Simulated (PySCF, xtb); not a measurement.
C2H2BF2N, SMILES FB1C=N[C@H]1F.

xtb 6.7.1 with GFN2-xTB at its own geometry gives an orbital gap of 2.87 eV and a dipole moment of 1.81 D.

Geometry optimised at PBE0-D3(BJ)/def2-SVP. The structure was generated by enumeration; whether it is a known compound was not checked.

### Question
What does PySCF with B3LYP/def2-TZVP give? (Estimate from the structure and the level; the computed values follow.)

### Answer
gap 5.58 eV (levels -7.86 and -2.28 eV), dipole 2.56 D.
